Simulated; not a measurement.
Vertical singlet–triplet gap (eV) of eight compounds of closed-shell metals: PBE beside CAM-B3LYP, computed with an electronic-structure code for isolated molecules in the bases named; differences from unrounded values. The eight are the first of their class met in an unordered collection, after screening for sound electronic states; none was chosen by its value. Functionals give these values as differences of separate SCF runs (ΔSCF), EOM-CCSD as a root; each molecule has one DFT geometry for both levels.

| molecule | basis | CAM-B3LYP |
|---|---|---|
| Al(H)(Me)2(NH3) (C₂H₁₀AlN), SMILES N.[CH3][AlH][CH3] (of its parts, which are bonded in the computed structure), neutral, multiplicity 1 | def2-SVPD | 6.16 |
| Al(F)(Br)(Me) (CH3AlBrF), SMILES [CH3][Al]([F])[Br] | def2-SVPD | 6.48 |
| GaHBr₂, SMILES [Br][GaH][Br] | def2-SVPD | 5.54 |
| Al(OH)3(SH2) (AlH5O3S), SMILES S.[OH][Al]([OH])[OH] (of its parts, which are bonded in the computed structure), neutral, multiplicity 1 | def2-SVPD | 6.63 |
| Al(Me)2(PH2) (C2H8AlP), SMILES [CH3][Al]([CH3])[PH2] | def2-SVPD | 4.51 |
| Mg(Et)(SeH) (C₂H₆MgSe), SMILES [SeH][Mg][CH2]C | def2-SVPD | 4.24 |
| Ga(F)2(Cl)(OH2) (ClF2GaH2O), SMILES O.[Ga]([F])([F])[Cl] (of its parts, which are bonded in the computed structure), neutral, multiplicity 1 | def2-SVPD | 6.87 |
| Zn(OMe)(NH2) (CH5NOZn), SMILES [Zn]([O]C)[NH2] | def2-SVPD | 4.74 |

Q: Estimate the PBE values and say how PBE differs from CAM-B3LYP over the set. (Estimate from the structure and the level; the computed values follow.)

A: 
```json
[
 {"molecule": "Al(H)(Me)2(NH3) (C₂H₁₀AlN), SMILES N.[CH3][AlH][CH3] (of its parts, which are bonded in the computed structure), neutral, multiplicity 1", "PBE": "5.44", "difference": "-0.72"},
 {"molecule": "Al(F)(Br)(Me) (CH3AlBrF), SMILES [CH3][Al]([F])[Br]", "PBE": "5.74", "difference": "-0.74"},
 {"molecule": "GaHBr₂, SMILES [Br][GaH][Br]", "PBE": "4.83", "difference": "-0.71"},
 {"molecule": "Al(OH)3(SH2) (AlH5O3S), SMILES S.[OH][Al]([OH])[OH] (of its parts, which are bonded in the computed structure), neutral, multiplicity 1", "PBE": "5.71", "difference": "-0.92"},
 {"molecule": "Al(Me)2(PH2) (C2H8AlP), SMILES [CH3][Al]([CH3])[PH2]", "PBE": "4.10", "difference": "-0.41"},
 {"molecule": "Mg(Et)(SeH) (C₂H₆MgSe), SMILES [SeH][Mg][CH2]C", "PBE": "3.64", "difference": "-0.60"},
 {"molecule": "Ga(F)2(Cl)(OH2) (ClF2GaH2O), SMILES O.[Ga]([F])([F])[Cl] (of its parts, which are bonded in the computed structure), neutral, multiplicity 1", "PBE": "6.16", "difference": "-0.71"},
 {"molecule": "Zn(OMe)(NH2) (CH5NOZn), SMILES [Zn]([O]C)[NH2]", "PBE": "4.15", "difference": "-0.59"}
]
```
PBE lies below CAM-B3LYP in 8 and above it in 0 of the eight; the mean signed difference is -0.67 and the largest -0.92 eV.
